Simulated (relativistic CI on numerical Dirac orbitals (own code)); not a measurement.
## Level scheme of Ts⁵⁰⁺

Computed by Dirac-Coulomb-Breit CI, separate exchange-only KLI orbitals for each configuration, model QED, unscaled Slater integrals (own radial code, finite nucleus).

CI space (outside the closed core [Kr] 4d10): 4f14 5s2 5p5, 4f14 5s2 5p4 5d, 4f14 5s 5p6, 4f14 5s2 5p4 5f, 4f14 5s 5p5 5d, 4f14 5s2 5p4 5g, 4f14 5s 5p5 5f, 4f14 5s2 5p3 5d 5f, 4f14 5s2 5p4 6s, 4f14 5s 5p5 5g, 4f13 5s2 5p6, 4f14 5s 5p4 5d2, 4f14 5p6 5d, 4f14 5s2 5p4 6p, 4f14 5s2 5p3 5f 6s, 4f14 5p6 5f, 4f14 5s 5p4 5d 6s, 4f14 5s2 5p4 6d, 4f14 5s 5p5 6s, 4f14 5p6 6s, 4f14 5s2 5p3 5f 5g, 4f13 5s2 5p5 5d, 4f14 5s 5p4 5d 5g, 4f14 5p5 5d2, 4f14 5p4 5d3, 4f14 5p4 5d2 5f, 4f14 5p4 5d2 5g, 4f14 5s2 5p3 5d 6s, 4f14 5s2 5p2 5d2 6s, 4f14 5s2 5p2 5d 5f 6s, 4f14 5s 5p3 5d2 6s, 4f14 5s2 5p2 5d 5g 6s, 4f14 5s 5p3 5d 5f 6s, 4f14 5s2 5p3 6s2, 4f14 5s2 5p2 5d 6s2, 4f14 5s2 5p2 5f 6s2, 4f14 5s 5p3 5d 6s2, 4f14 5s2 5p2 5g 6s2, 4f14 5s 5p3 5f 6s2. Double excitations out of closed p, d and f shells are left out; levels of such configurations are missing from the list, as are those of other unlisted configurations, and high levels can miss mixing partners. These lack a partner that the ground configuration has and come out too high: 4f14 5s2 5p4 6s, 4f13 5s2 5p6, 4f14 5s2 5p4 6p, 4f14 5s2 5p4 6d, 4f13 5s2 5p5 5d.

The lowest level is 4f14 5s2 5p5 2P°_3/2, with 100 % of that term; Hund's rules for 4f14 5s2 5p5 give 2P° with J = 3/2, in agreement.

| No. | Configuration | Term | J | E (eV) | % | Landé g | Lifetime (s) |
| --- | --- | --- | --- | --- | --- | --- | --- |
| 1 | 4f14 5s2 5p5 | 2P° | 3/2 | 0.000 | 100 | 1.328 |  |
| 2 | 4f14 5s2 5p4 5d | 4D | 3/2 | 178.865 | 33 | 1.187 | 9.12e-11 |
| 3 | 4f14 5s2 5p4 5d | 4D | 5/2 | 182.300 | 34 | 1.164 | 3.99e-11 |
| 4 | 4f14 5s2 5p4 5d | 4P | 1/2 | 182.606 | 51 | 1.748 | 8.30e-12 |
| 5 | 4f14 5s2 5p4 5d | 2F | 7/2 | 183.676 | 37 | 1.105 | 4.85e-03 |
| 6 | 4f14 5s2 5p4 5d | 2D | 3/2 | 192.567 | 67 | 0.827 | 6.91e-11 |
| 7 | 4f14 5s2 5p4 5d | 2F | 7/2 | 235.737 | 49 | 1.249 | 1.05e-06 |
| 8 | 4f14 5s2 5p4 5d | 4F | 9/2 | 236.742 | 67 | 1.255 | 1.16e-06 |
| 9 | 4f14 5s2 5p4 5d | 2P | 1/2 | 241.474 | 61 | 1.146 | 1.69e-12 |
| 10 | 4f14 5s2 5p4 5d | 2D | 5/2 | 249.386 | 55 | 1.209 | 1.01e-10 |
| 11 | 4f14 5s2 5p4 5d | 2P | 3/2 | 255.711 | 44 | 1.211 | 4.99e-13 |
| 12 | 4f14 5s2 5p4 5d | 2D | 5/2 | 259.864 | 63 | 1.194 | 3.48e-13 |
| 13 | 4f14 5s2 5p5 | 2P° | 1/2 | 357.737 | 99 | 0.655 | 1.44e-09 |
| 14 | 4f14 5s2 5p4 5f | 2F° | 5/2 | 473.392 | 42 | 0.999 | 5.26e-13 |
| 15 | 4f14 5s2 5p4 5f | 2D° | 3/2 | 475.027 | 38 | 0.873 | 5.27e-13 |
| 16 | 4f14 5s2 5p4 5f | 4F° | 7/2 | 476.715 | 38 | 1.095 | 5.00e-13 |
| 17 | 4f14 5s2 5p4 5f | 4D° | 1/2 | 477.843 | 67 | 0.216 | 5.30e-13 |
| 18 | 4f14 5s2 5p4 5f | 2G° | 9/2 | 478.153 | 37 | 1.071 | 4.58e-13 |
| 19 | 4f14 5s 5p6 | 2S | 1/2 | 486.498 | 92 | 1.994 | 1.33e-13 |
| 20 | 4f14 5s2 5p4 5f | 2F° | 5/2 | 486.713 | 61 | 0.910 | 4.93e-13 |
| 21 | 4f14 5s2 5p4 5f | 2G° | 9/2 | 490.728 | 50 | 1.192 | 6.85e-13 |
| 22 | 4f14 5s2 5p4 5f | 4G° | 11/2 | 491.714 | 67 | 1.208 | 6.52e-13 |
| 23 | 4f14 5s2 5p4 5f | 2D° | 3/2 | 495.884 | 49 | 1.029 | 7.72e-13 |
| 24 | 4f14 5s2 5p4 5f | 2F° | 7/2 | 499.736 | 59 | 1.128 | 7.53e-13 |
| 25 | 4f14 5s2 5p4 5f | 2D° | 5/2 | 501.634 | 48 | 1.083 | 7.56e-13 |
| 26 | 4f14 5s2 5p4 5f | 2F° | 7/2 | 503.991 | 64 | 1.143 | 6.97e-13 |
| 27 | 4f14 5s2 5p4 5d | 4D | 1/2 | 532.281 | 81 | 0.175 | 4.77e-12 |
| 28 | 4f14 5s2 5p4 5d | 4F | 3/2 | 537.099 | 35 | 0.919 | 3.11e-11 |
| 29 | 4f14 5s2 5p4 5d | 4F | 5/2 | 539.932 | 50 | 0.982 | 3.45e-12 |
| 30 | 4f14 5s2 5p4 5d | 2G | 7/2 | 540.891 | 59 | 1.004 | 2.30e-09 |

Energies count from the lowest computed level; ° marks odd parity; lifetimes are radiative, by E1, M1, E2, M2, E3 decay to levels of this space only.

The mean weight of the leading LS term, summed over parents, in these 30 levels is 57 %, and that of the leading jj configuration (from the same eigenvectors) 98 %, so jj coupling describes them better and the LS labels are nominal.

At this charge energies of transitions that change n are usually good to better than 1 %, and those within a shell (Δn = 0) to a few per cent.

LS names give the leading component of a level, which can be under half, so a name can repeat, a term be missing and a line seem to break the LS rules.

Run time: the calculation behind this took 8 s (wall time) on one thread of Intel Xeon 6975P-C (Granite Rapids). The host was shared with other jobs, which can slow a run.
